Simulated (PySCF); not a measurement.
A side-by-side comparison of computed properties.

First species: C₇H₆NPS.
SMILES with atom numbers: `[CH3:1][S:2][c:3]1[cH:4][cH:5][cH:6][c:7]([C:8]#[N:9])[p:10]1` (hydrogens: H11, H12, H13 on C1; H14 on C4; H15 on C5; H16 on C6)

Cartesian coordinates in Å at the GFN2-xTB level; atoms count from 1:
```
atom  x, y, z in Å
C1    -2.6668   -1.3116   -1.2406
S2    -1.9479   -1.6145    0.3945
C3    -0.5244   -0.5747    0.3847
C4     0.2440   -0.6104    1.5430
C5     1.3951    0.1295    1.7349
C6     1.9037    0.9914    0.7777
C7     1.2963    1.1830   -0.4564
C8     1.8904    2.0823   -1.3676
N9     2.3753    2.8141   -2.1063
P10   -0.1688    0.4071   -1.0247
H11   -2.9331   -0.2615   -1.3355
H12   -1.9551   -1.5990   -2.0112
H13   -3.5566   -1.9306   -1.3025
H14   -0.0928   -1.2650    2.3361
H15    1.9215    0.0285    2.6726
H16    2.8116    1.5404    0.9898
```

Second species: C5H14Si2.
Geometry (GFN2-xTB, Å), atoms numbered from 1 in this order:
```
atom  x, y, z in Å
Si1    3.327    0.514   -0.005
Si2    1.628   -1.049    0.071
C3    -0.029   -0.216    0.506
C4    -1.236   -1.149    0.549
C5    -2.430   -0.192    0.562
C6    -1.978    1.033   -0.255
C7    -0.475    0.835   -0.513
H8     3.456    1.159   -1.316
H9     3.142    1.602    0.961
H10    4.632   -0.082    0.289
H11    1.855   -2.109    1.066
H12    1.431   -1.748   -1.210
H13    0.050    0.272    1.485
H14   -1.259   -1.765   -0.353
H15   -1.225   -1.813    1.413
H16   -3.327   -0.652    0.148
H17   -2.650    0.103    1.589
H18   -2.527    1.108   -1.193
H19   -2.157    1.951    0.305
H20   -0.322    0.452   -1.524
H21    0.086    1.764   -0.420
```

Levels: PBE0/pcSseg-1 for HOMO energy, LUMO energy and HOMO–LUMO gap. Geometries: GFN2-xTB. Each structure is a single optimised conformer of the isolated species, non-relativistic unless stated; the electronic structure was computed with PySCF and density fitting.

Dipoles, sizes and rotational constants follow the conformer. The torsions of the flexible species, by atom-mapped SMILES:
- `[CH3:1][S:2][c:3]1[cH:4][cH:5][cH:6][c:7]([C:8]#[N:9])[p:10]1`: C1–S2–C3–C4 180°

The conformers of `[SiH3][SiH2]C1CCCC1` aren't listed.

Values for the first species:

- HOMO energy: -6.77 eV
- LUMO energy: -2.44 eV
- HOMO–LUMO gap: 4.33 eV

Estimate the same properties for the second species, and the change in each.

```csv
property,first,second,second less first
HOMO energy,-6.77 eV,-8.04 eV,-1.27 eV
LUMO energy,-2.44 eV,0.10 eV,+2.54 eV
HOMO–LUMO gap,4.33 eV,8.14 eV,+3.81 eV
```

Timing: of two timed runs behind this (PBE0/pcSseg-1 NMR shielding; inputs of 16 to 21 atoms), the shorter took 33 s of wall time and the longer 44 s, on one thread of Arm Neoverse V1 (where recorded). Some hosts were shared, so the times are rough.
